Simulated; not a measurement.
Stepwise reaction of `CN([SiH3])[SiH3]` with hydrogen chloride, as a gas-phase model of exchange steps in deposition or etching. ΔE in kJ/mol.

Computed with an electronic-structure code on PBE0-D4/def2-TZVP structures; ΔE is electronic, products minus reactants. CBS: MP2 limit from def2 TZ/QZ plus the TZ coupled-cluster correction, frozen cores. This one scheme is used for every species. Functionals use def2-TZVPP. B3LYP here is the variant with VWN-RPA as its local correlation; programs differ in this. Each species was taken in one conformer, which may not be the lowest.

```json
{"step": "1", "reaction": "`CN([SiH3])[SiH3]` + HCl → `CN([SiH3])[SiH2]Cl` + H₂", "PBE-D4": "-94.8", "B3LYP-D4": "-93.9", "ωB97M-V": "-95.4", "CCSD(T)/CBS": "-95.2"}
{"step": "2", "reaction": "`CN([SiH3])[SiH2]Cl` + HCl → `CN([SiH2]Cl)[SiH2]Cl` + H₂", "PBE-D4": "-89.6", "B3LYP-D4": "-88.9", "ωB97M-V": "-90.7", "CCSD(T)/CBS": "-90.4"}
```

(1) By hand: ΔE of the 2 steps together at CCSD(T)/CBS.

Answers

(1) (-95.2) + (-90.4) = -185.6 kJ/mol, or -92.8 kJ/mol a step.

In ΔE the steps differ by no more than 4.8 kJ/mol. All are downhill at CCSD(T)/CBS. PBE-D4 differs from CCSD(T)/CBS by 0.4 to 0.8 kJ/mol a step. Isolated molecules leave out the surface, adducts and barriers. Largest T1 diagnostic: 0.011.

Wall-clock times of runs on species here: PBE0-D4/def2-TZVP vibrational analysis (4 runs), 0.15 s to 2.6 min each. They ran on 2 to 4 threads of AMD EPYC 9R45 or Intel Xeon Platinum 8488C (where recorded). Some shared hosts; development build.
